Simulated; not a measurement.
C2H6BO2, charge +1, singlet, at a GFN2-xTB geometry (a state made from the parent by changing its charge). Base run: B3LYP/STO-3G run with an electronic-structure code.

The program was given this input:
Input:
```yaml
crystal:
  periodic: [false, false, false]
  atoms:
    - {symbol: C, position_ang: [2.57107882, 0.39812957, 0.27643580]}
    - {symbol: O, position_ang: [1.18896091, 0.12638107, 0.27170572]}
    - {symbol: B, position_ang: [0.00093507, -0.00662441, 0.00002942]}
    - {symbol: O, position_ang: [-1.17715504, -0.21001889, -0.27133430]}
    - {symbol: C, position_ang: [-2.58048468, -0.33149444, -0.27673172]}
    - {symbol: H, position_ang: [2.72426115, 1.46650936, 0.43936468]}
    - {symbol: H, position_ang: [3.02888197, -0.17135893, 1.08740417]}
    - {symbol: H, position_ang: [3.00306109, 0.09881213, -0.67998314]}
    - {symbol: H, position_ang: [-2.91391717, -0.73034551, 0.68278765]}
    - {symbol: H, position_ang: [-3.02319774, 0.65128439, -0.44876934]}
    - {symbol: H, position_ang: [-2.86177643, -1.01248767, -1.08214696]}
basis:
  gaussian:
    orbitals: STO-3G
hamiltonian:
  xc: b3lyp
total_charge: 1
```

The base run was repeated with changes; each row names its change, and settings that it needs were set with it.

```
change                                  ΔE vs base (mEh)
--------------------------------------  ----------------
base                                               0.000
symmetry_tolerance_ang = 0.01                      0.000
occupation = up:A:9 B:10 down:A:9 B:10             770.7
occupation = up:A:10 B:9 down:A:10 B:9             0.000
occupation = up:A:11 B:8 down:A:11 B:8             752.7
```
